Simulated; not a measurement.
Geometry (Å), basis def2-TZVPD:
```xyz
3

Cd     0.34110     0.02362     0.39286
Cl     1.14225     0.37528    -1.98909
Cl    -2.10537    -0.44198     0.87985
```

Output of a run of the program:

```
WARN dft: RAYON_NUM_THREADS=1 ignored (pool sized by the plan → 1); use --threads N
Functional definition: PBE0
integrals: 0.06 GiB planned
1036 factors; their error is unknown
mean field: 0.73 GiB planned
mean field evaluation 1: about -29606.3448 eV, gradient 1.2e1 eV
mean field evaluation 2: about -29606.3126 eV, gradient 1.4e1 eV
mean field evaluation 4: about -29606.9348 eV, gradient 5.2e-1 eV
mean field evaluation 8: about -29607.0668 eV, gradient 5.7e-2 eV
mean field evaluation 16: about -29607.0668 eV, gradient 1.6e-5 eV
mean field -29607.06681651 eV, -1088.0396371159 hartree, gradient 1.6e-5 eV, S^2 0.752394; 0 other end points of the search recorded, 0 dependent functions left out
the calculation of the forces begins
reference -29607.06685024 eV, -1088.0396383557 hartree; 28, 27 occupied and 104, 105 virtual orbitals, 1036 factors
Total energy: -29607.06685024 eV, -1088.0396383557 hartree
Atom 0 at     0.341103     0.023623     0.392856 Å, force    -0.115490    -0.007998    -0.133012 eV/Å
Atom 1 at     1.142253     0.375276    -1.989089 Å, force    -0.057109    -0.024903     0.167968 eV/Å
Atom 2 at    -2.105367    -0.441976     0.879850 Å, force     0.172599     0.032902    -0.034956 eV/Å
Dipole moment:     0.403024     0.027911     0.464172 e Å
```

Q: Write an input that produces this run.

A: This is not unique; one that fits is 
Input:
```yaml
crystal:
  periodic: [false, false, false]
  atoms:
    - {symbol: Cd, position_ang: [0.34110285, 0.02362310, 0.39285555]}
    - {symbol: Cl, position_ang: [1.14225306, 0.37527594, -1.98908894]}
    - {symbol: Cl, position_ang: [-2.10536699, -0.44197646, 0.87984973]}
basis:
  gaussian:
    orbitals: def2-TZVPD
hamiltonian:
  xc: {name: PBE0}
total_charge: -1
magnetization: {spin_polarized: true, initial_magnetization: 1}
output: {forces: true}
```
